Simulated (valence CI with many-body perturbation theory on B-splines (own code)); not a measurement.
Rn LXVI: calculated level list

Computed by valence CI with perturbative core correlation (CI+MBPT): three valence electrons over a frozen Dirac-Fock core [Ar], radial functions for each j: 9 s, 9 p, 10 d, 8 f, 5 g, 3 h, 1 i, with the one-electron correlation potential Σ1, the two-electron term Σ2, the three-electron term Σ3, Breit, model QED; selected CI, second order for the rest (own B-spline code, finite nucleus).

The last digits are not significant, and no measured levels were compared; by estimate large intervals hold to a few tenths of a per cent, small ones and those within an open d or f shell to about a per cent. The list stops below the first excitations out of the core. Only levels of the ground parity were solved; by the run's estimate the other parity begins above the list, which can be wrong where configurations are misplaced.

Levels 1 to 7 of 7, with energies above the lowest level, (3d3/2^3) J=3/2. "Leading %" is the weight of the configuration and term that name the level; weights of strongly mixed levels are sums over their largest components and can fall short. In the jj column 3d3/2^4 stands for four electrons in 3d with j = 3/2.

```
No.  Configuration  Term    J  E (eV)  Leading %  Second component      g             Leading jj
  1            3d3    2D  3/2    0.00         42       40 % 3d3 4F  0.743        3d3/2^3 (100 %)
  2            3d3    4F  5/2  140.02         79       19 % 3d3 2D  1.052  3d3/2^2 3d5/2 (100 %)
  3            3d3    4P  3/2  147.31         38       34 % 3d3 4F  1.145  3d3/2^2 3d5/2 (100 %)
  4            3d3    2H  9/2  151.04         49       41 % 3d3 2G  1.017  3d3/2^2 3d5/2 (100 %)
  5            3d3    2G  7/2  152.18         51       26 % 3d3 4F  1.022   3d3/2^2 3d5/2 (99 %)
  6            3d3    4P  1/2  153.89         56       44 % 3d3 2P  1.767  3d3/2^2 3d5/2 (100 %)
  7            3d3    2D  5/2  183.86         51       25 % 3d3 4P  1.198   3d3/2^2 3d5/2 (99 %)
```

The ionisation energy to 3d2 3F_2 of the next ion comes out as 7449 eV (NIST: 7450 ± 30 eV (theoretical)). All 7 levels together are meant to be complete up to 284.25 eV.

The run behind this needed 36 s (wall time) on one thread of AMD EPYC 7B13 (Zen 3). The host was shared with other jobs.
